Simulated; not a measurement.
Results of a calculation; reference values are marked as such.
The hafnium ion Hf+, 71 electrons, occupied as [Xe] 4f14 5d1 6s2 (the NIST ground configuration).

Code: a radial shooting solver on a logarithmic mesh with Libxc functionals. Model: scalar-relativistic Kohn-Sham, HCTH/407, spin-polarised, spherical densities, finite nucleus; open shells are filled with parallel spins first (spin-orbit coupling, left out, can overturn this in heavy ions); Fermi nuclear charge, rms radius 5.347 fm.

Energy parts (eV):
| part | energy |
|---|---|
| total | -410480.07 |
| kinetic | 449536.95 |
| electron-nucleus | -1011781.26 |
| Hartree | 160379.73 |
| exchange-correlation | -8615.50 |

Orbitals (lengths in bohr, moments of r in powers of bohr; r(90%) holds 90 % of the orbital's charge):
orbital  occ.  eigenvalue (eV)       <r^4>  r(90%)      <r>      <r^2>
1s up       1        -65257.84   6.632e-07  0.0345  0.01900  0.0004955
1s down     1        -65257.84   6.632e-07  0.0345  0.01900  0.0004955
2s up       1        -11179.01   0.0001007   0.125  0.08039   0.007644
2s down     1        -11178.98   0.0001007   0.125  0.08039   0.007644
2p up       3        -9823.844  0.00007809   0.117  0.07171   0.006282
2p down     3        -9823.815  0.00007809   0.117  0.07171   0.006282
3s up       1        -2556.107    0.003730   0.306   0.2087    0.04976
3s down     1        -2556.103    0.003730   0.306   0.2087    0.04976
3p up       3        -2150.872    0.003979   0.312   0.2084    0.05036
3p down     3        -2150.867    0.003979   0.312   0.2084    0.05036
3d up       5        -1670.629    0.003081   0.293   0.1888    0.04179
3d down     5        -1670.611    0.003081   0.293   0.1888    0.04179
4s up       1        -523.0927     0.08897   0.672   0.4681     0.2474
4s down     1        -523.0769     0.08897   0.672   0.4681     0.2474
4p up       3        -389.9805      0.1184   0.723   0.4973     0.2814
4p down     3        -389.9677      0.1184   0.723   0.4973     0.2814
4d up       5        -217.7105      0.1786   0.802   0.5343     0.3313
4d down     5        -217.6930      0.1784   0.802   0.5343     0.3312
4f up       7         -27.4872      0.9005    1.14   0.6715     0.5817
4f down     7         -27.3954      0.8685    1.13   0.6686     0.5750
5s up       1         -77.1436       3.075    1.63    1.132      1.440
5s down     1         -76.7434       3.029    1.62    1.128      1.430
5p up       3         -45.5412       6.283    1.95    1.331      2.010
5p down     3         -44.9246       6.147    1.94    1.324      1.988
5d up       1         -11.2682       55.68    3.35    2.130      5.409
5d down     0         -10.3529       62.96    3.46    2.167      5.651
6s up       1         -12.1379       176.3    4.52    3.092      10.78
6s down     1         -11.4789       198.3    4.66    3.181      11.41

The highest occupied level is 5d up at -11.268 eV. Spin moment in Bohr magnetons: 1. Summed over all electrons, <r^2> = 56.94 bohr^2, which gives a Langevin (diamagnetic) susceptibility term of -45.1 x 10^-6 cm^3/mol. The density falls to 0.001 e/bohr^3 at r = 4.58 bohr.

Run time: the run behind this took 0.32 s of wall time on one thread (processor not recorded).
